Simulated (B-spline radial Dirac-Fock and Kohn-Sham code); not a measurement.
Magnetic form factor of the 5f shell of Np

System: atomic neptunium, 1s2 2s2 2p6 3s2 3p6 3d10 4s2 4p6 4d10 4f14 5s2 5p6 5d10 5f5 6s2 6p6 7s2 (not the ground configuration).

Method: Dirac-Fock densities. Computed with a radial B-spline solver. ⟨j_K⟩ is the integral of the 5f radial density with the spherical Bessel function j_K(4πsr), s = sin θ/λ.

Hund's rules give S = 5/2, L = 5, J = 5/2 for 5f5, so g = 0.286, and the dipole approximation is F = ⟨j0⟩ + C₂⟨j2⟩ with C₂ = (2 − g)/g = 6.000.

| s (Å⁻¹) | ⟨j0⟩ | ⟨j2⟩ | ⟨j4⟩ | ⟨j6⟩ | F (dipole) |
| --- | --- | --- | --- | --- | --- |
| 0 | 1.0000 | 0.0000 | 0.0000 | 0.0000 | 1.0000 |
| 0.08 | 0.8833 | 0.0448 | 0.0013 | 0.0000 | 1.1523 |
| 0.09 | 0.8556 | 0.0549 | 0.0020 | 0.0001 | 1.1850 |
| 0.12 | 0.7632 | 0.0869 | 0.0054 | 0.0003 | 1.2846 |
| 0.14 | 0.6969 | 0.1082 | 0.0087 | 0.0007 | 1.3460 |
| 0.17 | 0.5959 | 0.1377 | 0.0154 | 0.0017 | 1.4220 |
| 0.22 | 0.4364 | 0.1757 | 0.0300 | 0.0046 | 1.4903 |
| 0.26 | 0.3250 | 0.1940 | 0.0432 | 0.0083 | 1.4893 |
| 0.33 | 0.1735 | 0.2023 | 0.0658 | 0.0170 | 1.3872 |
| 0.4 | 0.0744 | 0.1878 | 0.0838 | 0.0272 | 1.2014 |
| 0.49 | 0.0064 | 0.1516 | 0.0971 | 0.0402 | 0.9157 |
| 0.61 | -0.0208 | 0.0967 | 0.0982 | 0.0536 | 0.5592 |
| 0.75 | -0.0130 | 0.0454 | 0.0834 | 0.0608 | 0.2592 |
| 0.93 | 0.0071 | 0.0089 | 0.0553 | 0.0581 | 0.0606 |
| 1.14 | 0.0190 | -0.0035 | 0.0267 | 0.0452 | -0.0022 |
| 1.4 | 0.0175 | -0.0003 | 0.0064 | 0.0265 | 0.0156 |

Radial moments of the shell: ⟨r²⟩ = 2.717, ⟨r⁴⟩ = 19.05, ⟨r⁶⟩ = 322.2 in powers of bohr.
